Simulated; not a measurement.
Reactions of C4H9B (`CCB1CC1`).

Gas-phase electronic energies from the program, PBE0-D4/def2-TZVP geometries. CCSD(T)/CBS adds triple-zeta CCSD(T) − MP2 to the extrapolated MP2 energy (def2 sets, frozen cores). This one scheme is used for every species. DFT in def2-TZVPP. For As, Ga outer-core shells are correlated without core-valence functions, which leaves a few kJ/mol of doubt a bond. Scalar relativity is left out up to krypton. Each species was taken in one conformer, which may not be the lowest.

```tsv
reaction	CCSD/CBS(def2) (kJ/mol)	PBE-D4 (kJ/mol)	B2PLYP (kJ/mol)	CCSD(T)/CBS(def2) (kJ/mol)
`CCB1CC1` + `[AlH3]` → `[AlH2][B]1CC1` + ethane	-6	-13	-6	-6
`CCB1CC1` → `C=C(C)BC`	-68	-55	-71	-70
`CCB1CC1` + `[CH3][GaH][NH]CF` → `[CH3][GaH][B]1CC1` + `CCNCF`	106	96	108	106
`CCB1CC1` + H–F → `FB1CC1` + ethane	-119	-121	-132	-117
`CCB1CC1` → `BC(=C)CC`	-17	1	-19	-20
`CCB1CC1` + `[SiH3]BCl` → `[SiH3]BB1CC1` + `CCCl`	110	86	105	107
`CCB1CC1` + `C[SiH2]C[AsH2]` → `[AsH2]CB1CC1` + `CC[SiH2]C`	-19	-26	-21	-21
`CCB1CC1` → `BC1(C)CC1`	2	11	5	0
`CCB1CC1` + `[OH][AlH2]` → `[AlH2][O]B1CC1` + ethane	-129	-125	-135	-127
`CCB1CC1` + `BC(C)F` → `CB1CC1` + `BC(F)CC`	-10	-11	-10	-10
```

Largest T1 diagnostic: 0.016, for `[SiH3]BB1CC1`.

Wall-clock times of runs on species here: CCSD(T)/def2-TZVPP single point (23 runs), 0.25 s to 6.7 min each. They ran on 2 to 4 threads of various AMD EPYC, Arm Neoverse and Intel Xeon processors (where recorded), plus one NVIDIA H100 GPU for 2 of the runs. Some shared hosts and GPUs; development build.
